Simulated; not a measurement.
Ni+, 27 electrons, occupied as [Ne] 3s1.75 3p6 3d9 4p0.25 (fractional occupations, a model configuration).

All-electron calculation, non-relativistic Kohn-Sham, PBE, spin-unpolarised, spherical densities, point nucleus. Program: a radial shooting solver on a logarithmic mesh with Libxc functionals.

Energy parts (Ry):
total: -3013.61063
kinetic: 3011.38803
electron-nucleus: -7183.01092
Hartree: 1283.26978
exchange-correlation: -125.25751

Orbitals (lengths in bohr, moments of r in powers of bohr; r(max) is where P^2 peaks; r(90%) holds 90 % of the orbital's charge):
| orbital | occ. | eigenvalue (Ry) | <r> | r(max) | r(90%) | <r^4> |
|---|---|---|---|---|---|---|
| 1s | 2 | -597.4211 | 0.05483 | 0.03614 | 0.0976 | 0.00004139 |
| 2s | 2 | -71.10423 | 0.2482 | 0.2076 | 0.384 | 0.009160 |
| 2p | 6 | -62.12464 | 0.2166 | 0.1661 | 0.354 | 0.006677 |
| 3s | 1.75 | -8.31894 | 0.7527 | 0.6484 | 1.13 | 0.7024 |
| 3p | 6 | -5.58271 | 0.7877 | 0.6517 | 1.22 | 0.9604 |
| 3d | 9 | -1.09104 | 1.036 | 0.6348 | 1.84 | 6.383 |
| 4p | 0.25 | -0.51029 | 3.502 | 2.841 | 5.38 | 348.0 |

The highest occupied level is 4p at -6.943 eV. The electron density at the nucleus is 1.492e+04 e/bohr^3. The density falls to 0.001 e/bohr^3 at r = 3.53 bohr. Summed over all electrons, <r^2> = 22.74 bohr^2, which gives a Langevin (diamagnetic) susceptibility term of -18 x 10^-6 cm^3/mol. Virial ratio -V/T = 2.00074.

Run time: the calculation behind this took 0.11 s of wall time on one thread (processor not recorded).
